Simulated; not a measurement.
A nudged elastic band was laid between two geometries of CH₆BrGa (9 atoms, charge 0, multiplicity 1).

The calculation used RKS CAM-B3LYP-D4/def2-SVP.

```
movable images  : 5
climbing image  : yes
spring          : 5.0 eV/Å²
optimiser       : quadratic models (default)
start path      : through a guess of the saddle point
force threshold : 0.05 eV/Å
iteration limit : 60
end points      : relaxed
```

Image 0:

```xyz
9
Properties=species:S:1:pos:R:3
Ga -0.053 0.270 0.058
H -0.120 0.626 1.591
H 1.334 0.361 -0.673
C -1.719 0.046 -0.966
H -2.503 -0.444 -0.370
H -2.101 1.040 -1.257
H -1.565 -0.530 -1.891
Br 0.268 -2.627 0.808
H 0.154 -2.287 2.186
```

Image 6:

```xyz
9
Properties=species:S:1:pos:R:3
Ga 0.119 -0.676 -0.426
H -0.275 0.346 2.032
H 1.447 0.135 -0.469
C -1.683 -0.102 -0.913
H -2.433 -0.848 -0.618
H -1.923 0.862 -0.442
H -1.740 0.039 -2.003
Br 0.378 -2.897 0.161
H -0.196 -0.403 2.162
```

Q: Which bonds break or form, and what moves?

A: Bonds broken: Ga1–H2, Br8–H9. Bonds formed: Ga1–Br8, H2–H9. CH6BrGa becomes CH4BrGa + H2.

Q: Give the energies along the band, and the barrier.

A: The run converged. The highest image is number 3 of 0 to 6, 5.7 kcal/mol above the first end and 30.0 kcal/mol above the last; the last end lies 24.3 kcal/mol below the first. A vibrational analysis at the climbing image gives one clearly imaginary mode, 778i cm⁻¹: a first-order saddle point. The orbitals stay closed-shell, which can raise the energy where a bond breaks towards radicals; this wasn't checked here.

```tsv
image	path coordinate (Å)	energy (kcal/mol)	Ga1–H2 (Å)	Br8–H9 (Å)	Ga1–Br8 (Å)
0	0.00	0.0	1.58	1.42	3.01
1	0.53	0.6	1.58	1.43	3.04
2	1.06	2.1	1.59	1.45	3.03
3	1.59	5.7	1.68	1.61	2.76
4	2.34	-16.7	2.08	2.30	2.40
5	3.08	-24.1	2.55	3.03	2.32
6	3.83	-24.3	2.69	3.25	2.31
```

Q: What is the geometry of the highest image?

A: 
```xyz
9
Properties=species:S:1:pos:R:3
Ga -0.002 -0.035 0.006
H -0.140 -0.051 1.675
H 1.438 0.354 -0.418
C -1.721 0.006 -0.916
H -2.470 -0.586 -0.374
H -2.083 1.042 -0.998
H -1.616 -0.403 -1.931
Br 0.266 -2.643 0.853
H 0.024 -1.226 1.588
```

Q: What are the harmonic wavenumbers there?

A: 778i, 72, 104, 175, 372, 523, 593, 664, 757, 810, 957, 1025, 1240, 1268, 1433, 1440, 1721, 2044, 3064, 3159, 3178 cm⁻¹.

Time of the run: 87 s on 4 threads of Arm Neoverse V2 (shared host), peak memory 0.33 GiB.
